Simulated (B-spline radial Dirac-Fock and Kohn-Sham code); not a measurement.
**Binding energies of Bk⁹⁰⁺**

System: berkelium as Bk⁹⁰⁺ in the configuration [He] 2s2 2p3; nuclear rms radius 5.8153 fm (A = 247).

Model: relaxed Dirac-Fock hole states (ΔSCF) with Breit and QED corrections and a finite nucleus. Program: a radial atomic solver. The model has no electron correlation. Energies are counted from the vacuum level.

All terms are in eV, carry their sign (relaxation lowers the binding energy) and add up to the binding energy; ⟨r⟩ is the mean radius of the orbital in the initial state.

```csv
subshell,−ε (Koopmans),relaxation,Gaunt,retardation,QED,binding energy,⟨r⟩ (bohr)
1s,144135.0,-18.82,-523.39,29.05,-313.33,143308.6,0.013
2s,35695.4,-1.94,-65.22,4.88,-57.10,35576.0,0.051
2p,31650.3,-2.14,-76.23,16.35,-8.73,31579.6,0.051
```

For the deepest level, K (1s), the Breit terms make up -0.345 % of the binding energy, QED -0.219 % and orbital relaxation -0.013 %.

Going to the tabulated ground configuration of the next ion removes an electron from L2,3 (2p), computed at 31579.6 eV. NIST lists 29800 ± 300 eV as the ionisation energy of this species (theoretical), -1779.58 eV from the computed value. Where a p, d or f shell is open in either ion the computed value averages over both j values and all terms, while the table refers to the lowest levels; that difference holds spin-orbit splitting (largest in heavy or highly charged ions), term energies where several electrons share open shells, and correlation, and it can reach 10 % or more.
